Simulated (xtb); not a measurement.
xtb input:

```bash
xtb mol.xyz --gfn 2 --ohess tight --chrg -1 --uhf 0
```
mol.xyz:
```
3

Ga     0.67445389     0.09739084     0.18830368
H     -0.09476871    -1.58323972    -0.05365356
H     -0.58824652     1.40919573    -0.18026747
```

Question: What final total energy does it print?

Answer: -2.38367 Eh (GFN2-xTB).
